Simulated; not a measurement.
`[SeH][SiH]1CO1`, relaxed with RKS PBE0-D4/def2-TZVP from a PBE-D4/def2-SVP geometry. The force threshold is 0.005 eV/Å; the program also tests the step.

Total charge 0; spin multiplicity 1.

Start:

```xyz
8

Se    2.269   -0.968   -0.127
Si    0.368    0.143   -0.698
C    -1.178    0.169    0.287
O    -0.262    1.339    0.337
H     1.791   -1.155    1.268
H     0.433    0.460   -2.157
H    -1.252   -0.383    1.246
H    -2.169    0.395   -0.155
```

```json
{"step": "1", "energy (eV)": "-76363.8097", "largest force (eV/Å)": "1.127", "largest move (Å)": "0.000"}
{"step": "2", "energy (eV)": "-76363.8601", "largest force (eV/Å)": "0.845", "largest move (Å)": "0.028"}
{"step": "3", "energy (eV)": "-76363.8762", "largest force (eV/Å)": "0.093", "largest move (Å)": "0.021"}
{"step": "4", "energy (eV)": "-76363.8768", "largest force (eV/Å)": "0.066", "largest move (Å)": "0.013"}
{"step": "5", "energy (eV)": "-76363.8771", "largest force (eV/Å)": "0.028", "largest move (Å)": "0.005"}
{"step": "6", "energy (eV)": "-76363.8772", "largest force (eV/Å)": "0.020", "largest move (Å)": "0.016"}
{"step": "7", "energy (eV)": "-76363.8772", "largest force (eV/Å)": "0.002", "largest move (Å)": "0.007"}
```

End:

```xyz
8

Se    2.236   -0.956   -0.130
Si    0.356    0.149   -0.679
C    -1.172    0.149    0.274
O    -0.246    1.312    0.330
H     1.792   -1.139    1.258
H     0.422    0.454   -2.123
H    -1.249   -0.370    1.227
H    -2.139    0.401   -0.158
```

Run time 20 s (4 threads of an Arm Neoverse V2 on a shared host); peak host memory 0.45 GiB.
